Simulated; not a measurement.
Cost and result up the ladder for the cluster Nb3C3 (6 atoms). Charge 0, multiplicity 2. Geometry: PBE0-D4/def2-SVP.

```xyz
6

Nb    1.217    0.602   -0.620
Nb   -1.212    0.757   -0.084
Nb   -0.124   -1.424   -1.383
C     1.591    0.550    1.375
C    -1.760   -0.998   -0.574
C     0.289    0.514    1.285
```

The program on 4 threads of Arm Neoverse V2 on a shared host. Times are rough, and most runs start from the orbitals of an earlier one. ωB97X-V/def2-TZVP serves as the yardstick here, not as an exact answer. Differences are given only for rows in sets of like size (and for xTB, whose basis is part of the method), since another set adds its own error. Binding counts from free atoms at the same level (Nb sextet, C triplet; other spins of the atoms weren't run), without zero-point energy or a counterpoise term.

In the def2 sets Nb takes a core potential; there is no spin–orbit coupling. No other spin state of charge 0 was run. Another isomer (doublet) lies 0.44 eV lower at PBE0-D4/def2-TZVP; other spin states weren't run for this one.

Run but left out: HF/STO-3G, MP2/def2-TZVP, CCSD(T)/def2-SVP (⟨S²⟩ 3.47 to 4.13, where a pure state has 0.75).

| level | functions | wall time |
| --- | --- | --- |
| LDA (SPW92)/def2-TZVP | 213 | 4 s |
| PBE-D4/def2-SVP | 135 | 5.5 s |
| PBE-D4/def2-TZVP (with forces) | 213 | 8.5 s |
| PBE0-D4/def2-SVP | 135 | 15 s |
| PBE0-D4/def2-TZVP | 213 | 28 s |
| B97M-V/def2-TZVP | 213 | 30 s |
| r2SCAN-D4/def2-TZVP | 213 | 44 s |
| ωB97X-V/def2-TZVP | 213 | 95 s |

Q: Estimate what each level gives for the binding energy per atom (eV).

A: 
```json
{"level": "LDA (SPW92)/def2-TZVP", "binding energy per atom (eV)": "6.09", "difference from ωB97X-V/def2-TZVP (eV)": "1.43", "remarks": "–"}
{"level": "PBE-D4/def2-SVP", "binding energy per atom (eV)": "5.31", "difference from ωB97X-V/def2-TZVP (eV)": "–", "remarks": "–"}
{"level": "PBE-D4/def2-TZVP (with forces)", "binding energy per atom (eV)": "5.27", "difference from ωB97X-V/def2-TZVP (eV)": "0.61", "remarks": "–"}
{"level": "PBE0-D4/def2-SVP", "binding energy per atom (eV)": "4.75", "difference from ωB97X-V/def2-TZVP (eV)": "–", "remarks": "spin-contaminated (⟨S²⟩ 0.85)"}
{"level": "PBE0-D4/def2-TZVP", "binding energy per atom (eV)": "4.73", "difference from ωB97X-V/def2-TZVP (eV)": "0.07", "remarks": "spin-contaminated (⟨S²⟩ 0.86)"}
{"level": "B97M-V/def2-TZVP", "binding energy per atom (eV)": "4.68", "difference from ωB97X-V/def2-TZVP (eV)": "0.02", "remarks": "–"}
{"level": "r2SCAN-D4/def2-TZVP", "binding energy per atom (eV)": "4.76", "difference from ωB97X-V/def2-TZVP (eV)": "0.10", "remarks": "spin-contaminated (⟨S²⟩ 0.91)"}
{"level": "ωB97X-V/def2-TZVP", "binding energy per atom (eV)": "4.66", "difference from ωB97X-V/def2-TZVP (eV)": "0.00", "remarks": "–"}
```
